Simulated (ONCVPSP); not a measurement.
## How hard is this Ac ONCV potential?

Ac, optimised norm-conserving Vanderbilt (ONCV), made with ONCVPSP 4.0.1 (PBE, scalar-relativistic). Core [Xe] 4f14 5d10, reference 6s2 6p6 6d1 7s1.75 7p0.25. Waves: 6s+7s: rc 2.50 bohr, ncon 3, nbas 7, qcut 5 1/bohr, 2 projectors; 6p+7p: rc 3.40 bohr, ncon 5, nbas 8, qcut 4 1/bohr, 2 projectors; 6d: rc 4.00 bohr, ncon 3, nbas 7, qcut 3.2 1/bohr, 1 projector; f scattering state at 0.34 Ha: rc 4.05 bohr, ncon 4, nbas 7, qcut 2.5 1/bohr, 2 projectors, debl 0.3 Ha. Local part: polynomial inside 1.65 bohr (lpopt 5, dvloc0 1 Ha). Core correction: Teter function, fcfact 3, rcfact 1.1.

In the f channel the program set the typed energies aside and used -0.010, 0.290 Ha.

Problem. For each optimised wave give the share of its norm inside rc, the residual kinetic energy above qcut (Ha) and the cutoffs (Ha) for errors of 10, 1, 0.1 and 0.01 mHa per electron.

Solution.

| wave | norm inside rc | residual KE | 10 mHa | 1 mHa | 0.1 mHa | 0.01 mHa |
| --- | --- | --- | --- | --- | --- | --- |
| 6s | 0.948 | 1.1e-06 | 6.2 | 8.3 | 9.9 | 11.2 |
| 7s | 0.075 | 9.7e-07 | 4.8 | 7.8 | 9.7 | 11.1 |
| 6p | 0.968 | 3.8e-06 | 3.0 | 3.8 | 4.9 | 7.0 |
| 7p | 0.064 | 3.5e-06 | 2.0 | 3.2 | 4.1 | 7.0 |
| 6d | 0.694 | 2.7e-06 | 2.5 | 3.4 | 4.1 | 5.1 |
| f projector 1 | 0.909 | 1.3e-01 | 10.4 | 12.9 | 18.7 | not reached |
| f projector 2 | 0.273 | 1.5e-01 | 5.7 | 12.7 | 15.4 | 16.8 |

The occupied waves need 8.3 Ha and 9.9 Ha for 1 and 0.1 mHa. Note: no bound ghost flagged; GHOST(+) flagged for s at 19.3 eV, p at 57.2 eV.

The ONCVPSP run behind this needed 4.7 s on one thread (processor not recorded).
